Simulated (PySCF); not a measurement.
A side-by-side comparison of computed properties.

First species: C₆H₁₃N.
SMILES: `CNCC1CCC1`

Second species: C9H10O2.
Geometry (GFN2-xTB, Å), atoms numbered from 1 in this order:
```xyz
21
C9H10O2 angstrom
C      3.8532   -0.2410    0.1153
O      2.7319   -1.0626   -0.1130
C      1.4935   -0.5236   -0.0039
C      0.4263   -1.3973   -0.2398
C     -0.8753   -0.9600   -0.1576
C     -1.1567    0.3706    0.1639
C     -2.5247    0.9249    0.2711
C     -3.6753   -0.0194    0.0152
O     -2.7161    2.0891    0.5520
C     -0.0860    1.2331    0.3978
C      1.2225    0.8045    0.3188
H      4.7219   -0.8821   -0.0266
H      3.8952    0.5880   -0.5981
H      3.8584    0.1553    1.1355
H      0.6561   -2.4219   -0.4878
H     -1.6720   -1.6622   -0.3460
H     -3.6118   -0.4233   -0.9925
H     -4.6116    0.5213    0.1274
H     -3.6488   -0.8435    0.7243
H     -0.3089    2.2602    0.6463
H      2.0192    1.5068    0.5077
```

Levels: PBE0/pcSseg-1 for dipole moment, HOMO energy, LUMO energy and HOMO–LUMO gap; GFN2-xTB for rotational constant A and rotational constant C. Geometries: GFN2-xTB. Each species is one conformer at its optimised geometry, gas phase, non-relativistic unless stated. Electronic properties by PySCF.

Dipoles, sizes and rotational constants follow the conformer. The torsions of the flexible species, by atom-mapped SMILES:
- `[CH3:1][NH:2][CH2:3][CH:4]1[CH2:5][CH2:6][CH2:7]1`: C1–N2–C3–C4 180°, N2–C3–C4–C5 -179°
- `[CH3:1][O:2][c:3]1[cH:4][cH:5][c:6]([C:7]([CH3:8])=[O:9])[cH:10][cH:11]1`: C1–O2–C3–C4 180°, C5–C6–C7–C8 0°

| property | column X | column Y |
| --- | --- | --- |
| dipole moment | 0.87 D | 3.32 D |
| HOMO energy | -6.29 eV | -6.79 eV |
| LUMO energy | 1.51 eV | -1.35 eV |
| HOMO–LUMO gap | 7.80 eV | 5.44 eV |
| rotational constant A | 7.605 GHz | 3.367 GHz |
| rotational constant C | 1.168 GHz | 0.494 GHz |

Q: Which column belongs to which species?

A: Column X is the first species and column Y the second. The first has 20 atoms and 56 electrons, the second 21 and 80.

Q: How does each property change from the first species to the second?

A: dipole moment +2.45 D; HOMO energy -0.50 eV; LUMO energy -2.86 eV; HOMO–LUMO gap -2.36 eV; rotational constant A -4.238 GHz; rotational constant C -0.674 GHz.

On the first: The dipole matches unit charges of opposite sign 0.18 Å apart (1 e·Å = 4.8032 D). A dipole of 0.87 D is allowed in C1, and pure rotational transitions are dipole-allowed.

On the second: In atomic units the dipole is 1.31 e·bohr (1 au = 2.5417 D).

Of two timed runs behind this (PBE0/pcSseg-1 NMR shielding; inputs of 20 to 21 atoms), the shorter needed 25 s of wall time and the longer 49 s, on one thread (processor not recorded).
